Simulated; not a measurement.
Results of a calculation; reference values are marked as such.
All-electron atom: Fr V in [Xe] 4f14 5d9.5 6s2 6p3 6d0.5 (fractional occupations, a model configuration). Level of theory: scalar-relativistic Kohn-Sham, SCAN, spin-polarised, spherical densities, finite nucleus; open shells are filled with parallel spins first (spin-orbit coupling, left out, can overturn this in heavy ions); meta-GGA in the generalised Kohn-Sham scheme; Fermi nuclear charge, rms radius 5.6951 fm (a radial shooting solver on a logarithmic mesh with Libxc functionals).

Radial electron density D(r) = 4 pi r^2 rho(r):

| r (bohr) | D(r) (e/bohr) | spin D(r) |
|---|---|---|
| 0.001061 | 17.95 | -0.000112 |
| 0.001235 | 22.04 | -0.000132 |
| 0.001438 | 26.91 | -0.000152 |
| 0.001674 | 32.65 | -0.000171 |
| 0.001949 | 39.35 | -0.000184 |
| 0.002269 | 47.04 | -0.000183 |
| 0.002642 | 55.71 | -0.000157 |
| 0.003075 | 65.26 | -0.0000867 |
| 0.00358 | 75.50 | 0.0000583 |
| 0.004168 | 86.09 | 0.000324 |
| 0.004852 | 96.55 | 0.000780 |
| 0.005649 | 106.2 | 0.00153 |
| 0.006576 | 114.4 | 0.00272 |
| 0.007656 | 120.3 | 0.00455 |
| 0.008912 | 123.3 | 0.00728 |
| 0.01038 | 123.2 | 0.0112 |
| 0.01208 | 120.2 | 0.0168 |
| 0.01406 | 115.4 | 0.0242 |
| 0.01637 | 110.9 | 0.0336 |
| 0.01906 | 109.1 | 0.0448 |
| 0.02219 | 112.3 | 0.0568 |
| 0.02583 | 121.7 | 0.0678 |
| 0.03007 | 136.5 | 0.0755 |
| 0.035 | 152.7 | 0.0772 |
| 0.04075 | 164.9 | 0.0716 |
| 0.04744 | 167.8 | 0.0614 |
| 0.05523 | 159.9 | 0.0546 |
| 0.06429 | 145.5 | 0.0637 |
| 0.07425 | 134.3 | 0.0958 |
| 0.08644 | 133.3 | 0.150 |
| 0.1006 | 144.1 | 0.200 |
| 0.1171 | 157.2 | 0.203 |
| 0.1364 | 157.9 | 0.134 |
| 0.1588 | 139.8 | 0.0318 |
| 0.1848 | 112.6 | -0.000269 |
| 0.2152 | 95.15 | 0.116 |
| 0.2505 | 96.92 | 0.332 |
| 0.2916 | 108.3 | 0.460 |
| 0.3395 | 110.1 | 0.338 |
| 0.3952 | 93.56 | 0.0795 |
| 0.4601 | 67.32 | 0.0170 |
| 0.5356 | 46.25 | 0.349 |
| 0.6236 | 36.04 | 0.848 |
| 0.7259 | 32.26 | 1.11 |
| 0.8451 | 28.38 | 0.910 |
| 0.9838 | 22.00 | 0.570 |
| 1.145 | 15.20 | 0.702 |
| 1.333 | 10.19 | 1.35 |
| 1.552 | 7.109 | 2.08 |
| 1.807 | 5.121 | 2.46 |
| 2.104 | 3.461 | 2.22 |
| 2.449 | 2.021 | 1.54 |
| 2.851 | 0.9790 | 0.832 |
| 3.319 | 0.3890 | 0.356 |
| 3.864 | 0.1274 | 0.122 |
| 4.498 | 0.03462 | 0.0340 |
| 5.237 | 0.007562 | 0.00752 |
| 6.096 | 0.001239 | 0.00124 |
| 7.097 | 0.0001397 | 0.000140 |

D(r) has 4 maxima, at r = 0.00950, 0.0456, 0.128, 0.321 bohr, and minima at 0.0189, 0.0811, 0.228 bohr, inside which lie 1.86, 10.91, 30.04 electrons.

The calculation behind this needed 0.48 s of wall time on one thread of Intel Xeon Platinum 8488C. The host was shared with other jobs.
